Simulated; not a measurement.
The neptunium ion Np+, configuration [Rn] 5f4 6d2 (not the ground configuration). Method: scalar-relativistic Kohn-Sham, r2SCAN, spin-polarised, spherical densities, finite nucleus; open shells are filled with parallel spins first (spin-orbit coupling, left out, can overturn this in heavy ions); meta-GGA in the generalised Kohn-Sham scheme; Fermi nuclear charge, rms radius 5.7436 fm; computed with a radial shooting solver on a logarithmic mesh with Libxc functionals.

Normalised radial functions P(r) = r R(r), r in bohr:

```
   r/bohr * 5d down, o 6s down, + 5f down (the largest magnitude, 1.22, reaches the edge; | marks zero, & curves that meet)
 0.001007                             & o
 0.001376                             & o
  0.00188                             & o
 0.002568                             & o
 0.003508                             &  o
 0.004793                             &  o
 0.006548                             &  o
 0.008946                             & o
  0.01222                             &o
  0.01656                            o+*
  0.02263                          o  + *
  0.03091                         o   +  *
  0.04223                         o   +     *
   0.0577                            o|+       *
  0.07882                             | + o      *
   0.1077                             |   + o  *
   0.1471                             | &    +
    0.201                   *   o     |         +
   0.2746             *       o       |        +
   0.3751                      *      |  o+
   0.5124                       +     |           o*
   0.7001              +              |    o                     *
   0.9564         +      o            |                        *
    1.307       o   +                 |            *
    1.785            o   +            |   *
    2.439                     +o      |*
    3.332                         + o *
    4.551                           + &
    6.218                            +&
    8.495                             &
```

5d down: eigenvalue -109.49 eV, 2 radial nodes at r = 0.154, 0.419 bohr, <r> = 0.860 bohr, 90 % of the charge inside 1.25 bohr. 6s down: eigenvalue -53.834 eV, 5 radial nodes at r = 0.0151, 0.0622, 0.160, 0.352, 0.763 bohr, <r> = 1.45 bohr, 90 % of the charge inside 2.07 bohr. 5f down (empty): eigenvalue -6.529 eV, 1 radial node at r = 0.428 bohr, <r> = 1.41 bohr, 90 % of the charge inside 2.30 bohr.

Timing: the calculation behind this needed 0.4 s (wall time) on one thread (processor not recorded).
